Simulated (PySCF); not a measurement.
**Structure from NMR data**

The spectra below were simulated for a compound C$_{7}$H$_{9}$ClO$_{2}$.

$^{1}$H NMR (500 MHz, computed): δ 5.89 (m, 1H), 5.81 (m, 1H), 5.27 (m, 1H), 3.48 (s, 3H), 2.65 (m, 1H), 1.93 (m, 1H), 1.37 (m, 1H).

$^{13}$C{$^{1}$H} NMR (computed): δ 183.6 (C), 144.4 (CH), 124.2 (CH2), 75.8 (C), 57.2 (CH3), 41.3 (CH), 31.0 (CH2).

- geometry from GFN2-xTB
- NMR shieldings at PBE0/pcSseg-1/GIAO
- run in PySCF
- one computed conformer, in vacuum, one averaged value for each set of equivalent atoms, non-relativistic Hamiltonian

Scale: $^{1}$H and $^{13}$C vs TMS (reference shieldings calculated alike).

Which of these isomers gave the spectra?
A. C=C[C@@]1(OC)C[C@@H]1C(=O)Cl
B. C=C[C@@]1(C(=O)Cl)C[C@@H]1OC
C. C=C[C@@H]1C[C@@]1(OC)C(=O)Cl
D. C=C/C(C)=C(\OC)C(=O)Cl

Results:

A. 

- Rings plus π bonds: 3 (1 ring in the answer).
- 7 carbon signals for 7 carbons: no two carbons are equivalent.
- Carbon types of the structure: 2 × C, 2 × CH, 2 × CH2, 1 × CH3, which accounts for all hydrogens.
- δC 183.6: carbonyl carbon.
- δC 144.4: alkene CH; as expected for a trigonal carbon in a double bond.
- δC 124.2: terminal =CH2 carbon; as expected for a trigonal carbon in a double bond.
- δC 75.8, 41.3, 31.0: three-membered-ring carbon.
- δH 3.48: hydrogen on a methyl carbon bonded to O; its carbon carries O, which withdraws density.

The others: C=C[C@@]1(C(=O)Cl)C[C@@H]1OC has carbons computed at 186.0, 146.5, 113.5, 84.4, 61.1, 42.0, 33.7; C=C/C(C)=C(\OC)C(=O)Cl would give 5 signals for carbon-bound and other non-exchanging H, not 7; C=C[C@@H]1C[C@@]1(OC)C(=O)Cl has carbons computed at 187.8, 143.7, 125.2, 72.3, 58.9, 47.6, 26.6.

Carbons that carry Cl, above all several Cl atoms, come out too deshielded, partly because spin–orbit coupling is missing. Shifts are as computed. Against solution values, carbons near 30 ppm lie about +3 ppm off and those near 130 ppm about +5 ppm; carbons on Cl a further +6 ppm. Of 1211 compounds with measured shifts, 218 miss one by over three times the rms of a fit or turn the order of signals round; such compounds aren't used in these exercises. Multiplicities follow the n + 1 count of equivalent neighbours, as no J values were calculated; m marks all less simple cases, F and P coupling included.

Run times: 4 timed runs behind this (PBE0/pcSseg-1 NMR shielding; inputs of 19 atoms) took 51 s to 2.3 min of wall time each, on one thread of Arm Neoverse N1 (where recorded). Some hosts were shared with other jobs.
